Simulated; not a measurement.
The numbers below are computed, except where a source is named.
Species: the iridium ion Ir+. Configuration: [Xe] 4f14 5d7 6s1.

Code: a radial shooting solver on a logarithmic mesh with Libxc functionals. Model: scalar-relativistic Kohn-Sham, OLYP, spin-polarised, spherical densities, finite nucleus; open shells are filled with parallel spins first (spin-orbit coupling, left out, can overturn this in heavy ions); Fermi nuclear charge, rms radius 5.4032 fm.

Energy parts (hartree):
| part | energy |
|---|---|
| total | -17830.1589 |
| kinetic | 19813.2940 |
| electron-nucleus | -44212.2041 |
| Hartree | 6921.2123 |
| exchange-correlation | -352.4612 |

Orbitals (lengths in bohr, moments of r in powers of bohr):
| orbital | occ. | eigenvalue (hartree) | <1/r> | <r^2> | <r> |
|---|---|---|---|---|---|
| 1s up | 1 | -2796.671 | 92.14 | 0.0004197 | 0.01744 |
| 1s down | 1 | -2796.671 | 92.14 | 0.0004197 | 0.01744 |
| 2s up | 1 | -489.7774 | 21.59 | 0.006419 | 0.07362 |
| 2s down | 1 | -489.7700 | 21.59 | 0.006418 | 0.07362 |
| 2p up | 3 | -425.7195 | 19.36 | 0.005363 | 0.06624 |
| 2p down | 3 | -425.7135 | 19.36 | 0.005363 | 0.06624 |
| 3s up | 1 | -114.8267 | 8.002 | 0.04148 | 0.1905 |
| 3s down | 1 | -114.8233 | 8.002 | 0.04148 | 0.1905 |
| 3p up | 3 | -96.08497 | 7.339 | 0.04242 | 0.1913 |
| 3p down | 3 | -96.08128 | 7.339 | 0.04242 | 0.1913 |
| 3d up | 5 | -75.44188 | 6.921 | 0.03513 | 0.1732 |
| 3d down | 5 | -75.43620 | 6.921 | 0.03513 | 0.1732 |
| 4s up | 1 | -24.73756 | 3.420 | 0.2022 | 0.4232 |
| 4s down | 1 | -24.73056 | 3.419 | 0.2022 | 0.4233 |
| 4p up | 3 | -18.58572 | 3.097 | 0.2306 | 0.4503 |
| 4p down | 3 | -18.57909 | 3.096 | 0.2305 | 0.4503 |
| 4d up | 5 | -11.02677 | 2.769 | 0.2643 | 0.4780 |
| 4d down | 5 | -11.01889 | 2.769 | 0.2641 | 0.4779 |
| 4f up | 7 | -2.61582 | 2.319 | 0.3506 | 0.5348 |
| 4f down | 7 | -2.60329 | 2.323 | 0.3477 | 0.5330 |
| 5s up | 1 | -3.93008 | 1.375 | 1.077 | 0.9794 |
| 5s down | 1 | -3.87756 | 1.382 | 1.067 | 0.9750 |
| 5p up | 3 | -2.34714 | 1.163 | 1.459 | 1.135 |
| 5p down | 3 | -2.27925 | 1.172 | 1.438 | 1.128 |
| 5d up | 5 | -0.59636 | 0.7912 | 3.223 | 1.653 |
| 5d down | 2 | -0.50558 | 0.7915 | 3.354 | 1.672 |
| 6s up | 1 | -0.51517 | 0.4792 | 7.982 | 2.655 |
| 6s down | 0 | -0.44714 | 0.4436 | 9.313 | 2.859 |
| 6p up | 0 | -0.27152 | 0.3446 | 15.34 | 3.660 |
| 6p down | 0 | -0.24666 | 0.3106 | 17.68 | 3.950 |

The highest occupied level is 5d down at -13.757 eV. The spin density at the nucleus is 128.2 e/bohr^3 (1s 0.3, 2s -1.5, 3s 0.0, 4s 1.8, 5s -15.4, 6s 142.9). Summed over all electrons, <r^2> = 51.69 bohr^2, which gives a Langevin (diamagnetic) susceptibility term of -40.9 x 10^-6 cm^3/mol. Spin moment in Bohr magnetons: 4. The density falls to 0.001 e/bohr^3 at r = 4.05 bohr. The electron density at the nucleus is 1.949e+06 e/bohr^3 (large components only). For comparison, the ionisation energy in NIST's Atomic Spectra Database is 17.0 eV (semi-empirical). In exact Kohn-Sham theory the highest level is minus the ionisation energy, but local and semilocal functionals leave it too shallow, through self-interaction and a potential that decays too fast; potentials with the right tail come closer.

Cost: the calculation behind this took 0.41 s of wall time on one thread (processor not recorded).
